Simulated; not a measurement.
CH₄N (SMILES [CH2-]N), charge -1, singlet, geometry from GFN2-xTB (a gas-phase anion, which may not be bound at this level).

The input:
Input:
```yaml
crystal:
  periodic: [false, false, false]
  atoms:
    - {symbol: C, position_ang: [-0.08198403, 0.82858640, -0.00681169]}
    - {symbol: N, position_ang: [0.04689124, -0.73190230, 0.00619811]}
    - {symbol: H, position_ang: [-0.49812098, -1.02854792, 0.82390464]}
    - {symbol: H, position_ang: [-0.50963896, -1.04302318, -0.79826373]}
    - {symbol: H, position_ang: [0.59202741, 1.11962037, 0.87526805]}
    - {symbol: H, position_ang: [0.57939804, 1.10374838, -0.90342560]}
basis:
  gaussian:
    orbitals: def2-SVP
    fitting: {mean_field: cc-pVTZ-JKFIT, correlation: cc-pVTZ-RIFIT}
total_charge: -1
magnetization: {spin_polarized: false}
correlation: {method: ccsd}
```

Q: What does this run give for the MP2 correlation energy, total energy, coupled-cluster correlation energy (without the perturbative part), number of basis functions, T1 diagnostic?

A: 
| Item | Result |
|---|---|
| MP2 correlation energy | -0.3279 Eh |
| total energy | -94.778814 Ha |
| coupled-cluster correlation energy (without the perturbative part) | -0.3562 Eh |
| number of basis functions | 48 |
| T1 diagnostic | 0.008 |

A gas-phase anion may not be bound at this level; its values then depend on the basis.
